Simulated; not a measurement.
AlMe2F (C2H6AlF). Total charge 0; singlet. Geometry PBE-D4/def2-SVP.

```
atom    x (Å)    y (Å)    z (Å)
 Al1   0.1098  -0.3201   0.5779
  C2  -0.9347   1.3332   0.6522
  H3  -1.8818   1.2271   0.0799
  H4  -0.3819   2.1771   0.1862
  H5  -1.1972   1.6265   1.6886
  C6   0.8577  -1.1161  -1.0460
  H7   1.6413  -0.4573  -1.4797
  H8   0.0808  -1.2353  -1.8314
  H9   1.3166  -2.1085  -0.8628
 F10   0.3893  -1.1265   2.0351
```

(1) Estimate the orbital energies around the gap (eV) with PBE-D4/def2-TZVPD, r2SCAN-D4/def2-TZVP, PBE0-D4/def2-SVP, PBE0-D4/def2-TZVPD, CAM-B3LYP-D4/def2-TZVP.

Answers

(1) 
| orbital | PBE-D4/def2-TZVPD | r2SCAN-D4/def2-TZVP | PBE0-D4/def2-SVP | PBE0-D4/def2-TZVPD | CAM-B3LYP-D4/def2-TZVP |
| --- | --- | --- | --- | --- | --- |
| HOMO−5 | -9.61 | -9.96 | -11.13 | -11.22 | -12.70 |
| HOMO−4 | -9.52 | -9.85 | -10.91 | -10.99 | -12.46 |
| HOMO−3 | -9.01 | -9.42 | -10.66 | -10.92 | -12.45 |
| HOMO−2 | -8.84 | -9.24 | -10.49 | -10.69 | -12.19 |
| HOMO−1 | -8.21 | -8.46 | -9.56 | -9.65 | -11.12 |
| HOMO | -6.69 | -6.93 | -7.91 | -7.97 | -9.34 |
| LUMO | -1.16 | -0.75 | -0.23 | -0.51 | 0.54 |
| LUMO+1 | -1.15 | -0.28 | 0.27 | -0.37 | 0.73 |
| LUMO+2 | 0.26 | 1.28 | 2.11 | 0.83 | 2.28 |
| LUMO+3 | 0.30 | 1.73 | 2.47 | 0.95 | 2.35 |
| LUMO+4 | 1.09 | 2.73 | 3.49 | 1.66 | 3.48 |
| LUMO+5 | 1.11 | 2.79 | 3.64 | 1.68 | 3.57 |

Wall times with 10 atoms in the input: PBE0-D4/def2-SVP single point, 0.75 s; CAM-B3LYP-D4/def2-TZVP single point, 1.6 s; PBE-D4/def2-TZVPD single point, 1.8 s; PBE0-D4/def2-TZVPD single point, 2 s; r2SCAN-D4/def2-TZVP single point, 2.3 s. They ran on 4 threads of Arm Neoverse V2. Each time covers all that its run computed. The hosts were shared, and the program was a development build.
